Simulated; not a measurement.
Neutral flerovium, 114 electrons, occupied as [Rn] 5f14 6d10 7s2 7p1 6f1 (a chosen configuration; the ground configuration is not known). Method: scalar-relativistic Kohn-Sham, SCAN, spin-unpolarised, spherical densities, finite nucleus; meta-GGA in the generalised Kohn-Sham scheme; Fermi nuclear charge, rms radius 6.1 fm (estimated from 0.836 A^(1/3) + 0.57 fm); computed with a radial shooting solver on a logarithmic mesh with Libxc functionals.

X-ray form factor f0, the Fourier transform of the density (f0(0) = 114):

| sin(theta)/lambda (1/angstrom) | f0 (electrons) |
|---|---|
| 0.05 | 111.636 |
| 0.1 | 108.113 |
| 0.15 | 103.222 |
| 0.2 | 97.808 |
| 0.25 | 92.383 |
| 0.3 | 87.215 |
| 0.4 | 78.004 |
| 0.5 | 70.267 |
| 0.6 | 63.741 |
| 0.8 | 53.368 |
| 1 | 45.592 |
| 1.25 | 38.491 |
| 1.5 | 33.310 |
| 2 | 25.576 |

Run time: the calculation behind this took 0.27 s of wall time on one thread (processor not recorded).
